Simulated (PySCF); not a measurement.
Several orderings of computed values.

Each SMILES stands for a single optimised conformer of the isolated species, non-relativistic unless stated. Electronic properties by PySCF.

Dipoles, sizes and rotational constants follow the conformer. The torsions of the flexible species, by atom-mapped SMILES:
- `[CH2:1]=[CH:2][n:3]1[n:4][cH:5][c:6]([C:7]([F:8])([F:9])[F:10])[n:11]1`: C1–C2–N3–N4 180°, C5–C6–C7–F8 0°
- `[CH3:1][CH2:2][CH2:3][N:4]([CH3:5])[SiH2:6][SH:7]`: C1–C2–C3–N4 174°, C2–C3–N4–C5 75°, C3–N4–Si6–S7 -29°, H–S7–Si6–N4 -172°
- `[CH3:1][S:2][SiH2:3][NH:4][CH:5]([CH3:6])[CH3:7]`: C1–S2–Si3–N4 64°, S2–Si3–N4–C5 -179°, Si3–N4–C5–C6 151°
- `[CH3:1][CH2:2][c:3]1[cH:4][c+:5]1[CH2:6][CH3:7]`: C1–C2–C3–C4 5°, C4–C5–C6–C7 -179°
- `[CH3:1][Si@H:2]1[CH2:3][Si@H:4]([C:5]([F:6])([F:7])[F:8])[CH2:9]1`: C3–Si4–C5–F6 -167°
- `[CH3:1][c:2]1[n:3][n:4][n:5][cH:6][c:7]1[C:8]([F:9])([F:10])[F:11]`: C6–C7–C8–F9 120°
- `[CH3:1][C:2]([CH3:3])([CH2:4][NH2:5])[SiH2:6][SH:7]`: C1–C2–C4–N5 -173°, C1–C2–Si6–S7 165°, H–N5–C4–C2 -62°, H–N5–C4–C2 178°, H–S7–Si6–C2 -173°
- `[CH3:1][N+:2]1([CH3:3])[CH2:4][CH2:5][C@@H:6]1[CH2:7][CH2:8][F:9]`: C5–C6–C7–C8 72°, C6–C7–C8–F9 -62°

The conformers of `CC#C[C@@H]1CCO[Si@H]1F` and `CC[C@@]1(O[SiH3])CO[SiH2]O1` aren't listed.

Question: Rank by HOMO energy, lowest first (PBE0/pcSseg-1 at GFN2-xTB geometries).
A. `CCCN(C)[SiH2]S`
B. `CC#C[C@@H]1CCO[Si@H]1F`
C. `Cc1nnncc1C(F)(F)F`
D. `C=Cn1ncc(C(F)(F)F)n1`
E. `CC[C@@]1(O[SiH3])CO[SiH2]O1`
F. `c1[c+](CC)c1CC`
G. `CS[SiH2]NC(C)C`
H. `C[Si@H]1C[Si@H](C(F)(F)F)C1`

Answer: F (-14.19 eV), H (-8.11 eV), E (-7.96 eV), D (-7.70 eV), C (-7.52 eV), B (-7.15 eV), G (-6.73 eV), A (-6.45 eV).

Question: Give the two extremes of that set in hartree.

Answer: `CCc1c[c+]1CC`: -0.521 Eh; `CCCN(C)[SiH2]S`: -0.237 Eh.

Question: Rank by dipole moment, highest first (PBE0/pcSseg-1 at GFN2-xTB geometries).
A. `CC1=C(C(F)(F)F)C=NN=N1`
B. `CS[SiH2]NC(C)C`
C. `C=CN1N=CC(C(F)(F)F)=N1`
D. `CCCN(C)[SiH2]S`

Answer: A (3.02 D), C (2.62 D), B (2.42 D), D (1.76 D).

Question: Give the two extremes of that set in atomic units.

Answer: `CCCN(C)[SiH2]S`: 0.69 au; `Cc1nnncc1C(F)(F)F`: 1.19 au.

Question: Rank by smallest rotational constant, highest first (GFN2-xTB).
A. `CCCN(C)[SiH2]S`
B. `Cc1nnncc1C(F)(F)F`
C. `CC(C)(CN)[SiH2]S`
D. `CCC1=C[C+]1CC`
E. `C[N+]1(C)CC[C@@H]1CCF`
F. `n1cc(C(F)(F)F)nn1C=C`

Answer: D (1.160 GHz), C (1.042 GHz), E (0.913 GHz), A (0.818 GHz), B (0.718 GHz), F (0.592 GHz).

Question: By how much do the two ends of that ranking differ?

Answer: By 0.568 GHz, between `CCc1c[c+]1CC` and `C=Cn1ncc(C(F)(F)F)n1`.

Question: Rank by HOMO–LUMO gap, lowest first (PBE0/pcSseg-1 at GFN2-xTB geometries).
A. `C=Cn1ncc(C(F)(F)F)n1`
B. `CS[SiH2]NC(C)C`
C. `C[Si@H]1C[Si@H](C(F)(F)F)C1`
D. `CC[C@@]1(O[SiH3])CO[SiH2]O1`
E. `CCCN(C)[SiH2]S`

Answer: A (5.96 eV), E (6.97 eV), B (7.30 eV), C (8.12 eV), D (8.29 eV).

Time and hardware: 10 timed runs behind this (PBE0/pcSseg-1 NMR shielding; inputs of 15 to 24 atoms) took 18 s to 2.6 min of wall time each (median 67 s), on one thread of various Arm Neoverse and Intel Xeon processors (where recorded). Some hosts were shared, so the times are rough.
